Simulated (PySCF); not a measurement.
# Two-component Hartree-Fock for Ds⁸²⁺ (darmstadtium, charge +82)

Start: [Ar] 3d10. Calculated with PySCF 2.14 in an even-tempered Gaussian basis (17 s from 12 bohr⁻², ratio 2.6; 15 p from 16 bohr⁻², ratio 2.6; 10 d from 16 bohr⁻², ratio 2.6; 5 f from 16 bohr⁻², ratio 2.8): generalised Hartree-Fock with the X2C-1e Hamiltonian and a Gaussian nucleus; spin-orbit coupling (SO) screened by Boettger's factors.

```
spinor shell  electrons  ε, screened SO (eV)  weight of nominal j (screened SO)  rms radius, screened SO (bohr)
       1s1/2          2            -189207.5                              1.000                          0.0112
       2s1/2          2             -43233.2                              1.000                          0.0458
       2p1/2          2             -42202.1                              1.000                          0.0375
       2p3/2          4             -32397.6                              1.000                          0.0496
       3s1/2          2             -15794.7                              1.000                           0.117
       3p1/2          2             -15332.7                              1.000                           0.109
       3p3/2          4             -12841.6                              1.000                           0.131
       3d3/2          4             -12185.3                              1.000                           0.112
       3d5/2          6             -11738.0                              1.000                           0.117
```

| quantity | screened SO |
| --- | --- |
| E (hartree) | -37851.39368 |
| M_J | 0 |
| ⟨J²⟩ | 0.000 |
| ⟨L²⟩ | 0.422 |
| ⟨S²⟩ | 0.422 |

Breit and QED terms are absent; they matter most for the inner s and p1/2 levels.

Densities and radii are taken from the X2C orbitals without a picture-change correction, which distorts them close to the nucleus.

Timing: the PySCF run behind this needed 17 s of wall time on one thread of Intel Xeon Platinum 8259CL. The host was shared with other jobs. Work shared with other runs, such as the integrals, isn't counted.
